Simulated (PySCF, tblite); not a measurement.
Isomers of C5H2F3O (doublet state). Calculated harmonic vibrations of the isolated species, GFN2-xTB (tblite), most abundant isotopes, no scaling. The method is semi-empirical: single wavenumbers can be off by several per cent or more. One conformer each. Open shells enter through the occupations alone, without spin polarisation, and single modes of such species can be off by tens of per cent.

Electronic energies: B3LYP/pcH-1 single points on the GFN2-xTB geometries (PySCF, gas phase).

| SMILES | electronic energy, lowest = 0 (kcal/mol) |
| --- | --- |
| O=c1cc1[C](F)C(F)F | 5.7 |
| O=C([C]1C=C1)C(F)(F)F | 0.0 |
| O=c1cc1[C@H](F)[C](F)F | 19.2 |
| O[C]1C=C1C(F)=C(F)F | 30.4 |

Q: How do GFN2-xTB zero-point energies change the relative energies?

A: 
```
                SMILES  ZPE (kcal/mol)  of it from modes above 1550 cm⁻¹  electronic (kcal/mol)  with ZPE, lowest = 0 (kcal/mol)  lowest mode (cm⁻¹)  rings
 O=C([C]1C=C1)C(F)(F)F            34.7                              14.1                    0.0                              0.0                  20      1
    O=c1cc1[C](F)C(F)F            35.2                              14.0                    5.7                              6.2                  32      1
O=c1cc1[C@H](F)[C](F)F            35.2                              14.0                   19.2                             19.8                  33      1
   O[C]1C=C1C(F)=C(F)F            34.5                              14.7                   30.4                             30.2                  74      1
```

The zero-point energies span 0.7 kcal/mol, from `O[C]1C=C1C(F)=C(F)F` to `O=c1cc1[C](F)C(F)F`. The order is unchanged.

Q: And how do the electronic energies of GFN2-xTB itself compare?

A: `O=C([C]1C=C1)C(F)(F)F` 12.3; `O=c1cc1[C](F)C(F)F` 0.0; `O=c1cc1[C@H](F)[C](F)F` 22.4; `O[C]1C=C1C(F)=C(F)F` 16.6 kcal/mol, lowest = 0. Against the energies above, taken from the same isomer `O=C([C]1C=C1)C(F)(F)F`, the largest difference is 26.1 kcal/mol.

Q: What do entropy and thermal enthalpy add at 298.15 K and 1 bar (rigid rotor, harmonic oscillator, one conformer each)?

A: 
| SMILES | point group | symmetry number | S (cal/(mol K)) | H − H(0) (kcal/mol) | ZPE + H − H(0) − TS (kcal/mol) |
| --- | --- | --- | --- | --- | --- |
| O=c1cc1[C](F)C(F)F | C1 | 1 | 96.0 | 6.10 | 12.7 |
| O=c1cc1[C@H](F)[C](F)F | C1 | 1 | 96.9 | 6.13 | 12.5 |
| O[C]1C=C1C(F)=C(F)F | Cs | 1 | 98.2 | 6.59 | 11.8 |

S holds R ln(2S + 1) for the spin.

Not tabulated: `O=C([C]1C=C1)C(F)(F)F` (lowest mode only 20 cm⁻¹).

Wall-clock times with 11 atoms in the input: PySCF (4 runs), 47 to 70 s each. They ran on one thread of Arm Neoverse V1 or Arm Neoverse V2. Each time covers all that its run computed. The hosts were shared with other jobs, which can slow a run.
